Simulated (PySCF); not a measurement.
Someone meant to run PBE0/cc-pVDZ, IEF-PCM(water) (PySCF) on ClSi, charge +1, singlet, at a GFN2-xTB geometry (a state made from the parent by changing its charge).

Here is a job for PySCF.
```python
from pyscf import gto, scf, dft, solvent

mol = gto.Mole()
mol.atom = '''
    Si   -0.00000000   -0.00000000   -1.05277732
    Cl    0.00000000    0.00000000    0.86699308
'''
mol.basis = 'cc-pvdz'
mol.charge = 1
mol.verbose = 3
mol.build()

mf = dft.RKS(mol)
mf.xc = 'pbe0'
mf.PCM()
mf.kernel()
```

The log (banner, timings and long lists left out):

```
converged SCF energy = -749.115266141333
```

Problem. What went wrong, and how is it mended?

Solution. mf.PCM() returns a new object, which wasn't kept. The run ends without an error, but with the wrong result: -749.11527 Eh against -749.21349 Eh for the correct input (61.64 kcal/mol). Mend: mf = mf.PCM().
```diff
 mf.xc = 'pbe0'
-mf.PCM()
+mf = mf.PCM()
+mf.with_solvent.method = 'IEF-PCM'
+mf.with_solvent.eps = 78.3553
 mf.kernel()
```
